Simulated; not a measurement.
Reactions of BClFH$_{3}$Si, SMILES `B[SiH](F)Cl`.

Gas-phase electronic energies from the program, PBE0-D4/def2-TZVP geometries. CCSD(T)/CBS is the MP2 limit (def2-TZVPP, def2-QZVPP) plus CCSD(T) − MP2 in def2-TZVPP, frozen cores. This one scheme is used for every species, atoms too. DFT in def2-TZVPP. B3LYP here is the variant with VWN-RPA as its local correlation; programs differ in this. Open shells (•) are unrestricted, without spin–orbit coupling. Spin–orbit coupling would lower the free atoms: a little for B, Cl, F, Si. def2 core potentials past Kr. For Ge, I, Sn outer-core shells are correlated without core-valence functions, so the limit isn't a true one: a few kJ/mol of doubt a bond, and 10 to 20 or more in all where bonds break to atoms. Scalar relativity is left out up to krypton. One conformer a species, not always the lowest. Close contacts that the SMILES don't draw, and that count in the energies: Cl···B 2.18 Å in `B[SiH](N)Cl`.

```
                                                             reaction  MP2/CBS(def2) (kcal/mol)  revPBE-D4 (kcal/mol)  CCSD(T)/def2-SVP (kcal/mol)  B3LYP-D4 (kcal/mol)
`B[SiH](F)Cl` + `C[S][GeH2][Cl]` → `CS[SiH](F)Cl` + `[BH2][GeH2][Cl]`                      -7.4                  -5.9                         -5.0                 -5.9
                            `B[SiH](F)Cl` + H–F → `F[SiH](F)Cl` + BH₃                     -41.8                 -35.2                        -39.0                -40.6
                                `B[SiH](F)Cl` + H₂ → `B[SiH2]F` + HCl                      23.2                  22.0                         16.8                 20.8
                                      `B[SiH](F)Cl` → `F[Si]Cl` + BH₃                      32.3                  29.1                         27.8                 27.8
                                     `B[SiH](F)Cl` → `BCl` + `F[SiH]`                      48.2                  43.6                         36.3                 43.0
                           `B[SiH](F)Cl` → B• + Cl• + F• + 3 H• + Si•                     576.2                 553.3                        521.4                561.1
                  `B[SiH](F)Cl` + `[SnH4]` → `B[SiH](Cl)[SnH3]` + H–F                      20.3                  16.7                         25.6                 26.2
                            `B[SiH](F)Cl` + NH₃ → `B[SiH](N)Cl` + H–F                      17.7                  13.6                         18.1                 19.8
    `B[SiH](F)Cl` + `[OH][AlH][I]` → `F[SiH](Cl)I` + `[BH2][AlH][OH]`                      20.9                  19.8                         22.6                 20.8
                 `B[SiH](F)Cl` + `C[SiH3]` → `BC[SiH3]` + `F[SiH2]Cl`                     -11.8                  -8.7                        -10.4                 -9.5
```

(1) Give the CCSD(T)/CBS values in the same order. (Best estimate.)

Largest T1 diagnostic: 0.015, for `F[SiH]`.

Answers

(1) Computed: -7.0, -40.4, 20.8, 30.4, 44.9, 563.3, 23.2, 19.3, 20.7, -10.2 kcal/mol.

Wall times of runs on species here (2 to 10 atoms): CCSD(T)/def2-SVP single point (23 runs), 0.1 to 5.5 s each on 2 to 4 threads; PBE-D4/def2-TZVPP single point (23 runs), 0.1 to 2.9 s each on 2 to 4 threads; B3LYP-D4/def2-TZVPP single point (23 runs), 0.1 to 6 s each on 2 to 4 threads; CCSD(T)/def2-QZVPP single point (10 runs), 0.15 to 14 s each on 2 threads, plus one NVIDIA H100 GPU for 3 of the runs; CCSD(T)/def2-TZVPP single point (23 runs), 0.1 s to 2.6 min each on 2 to 4 threads; PBE0-D4/def2-TZVP vibrational analysis (23 runs), 0.15 s to 2.3 min each on 2 to 4 threads. They ran on various AMD EPYC, Arm Neoverse and Intel Xeon processors (where recorded). Some hosts and some GPUs were shared, so the times are rough. The program was a development build.
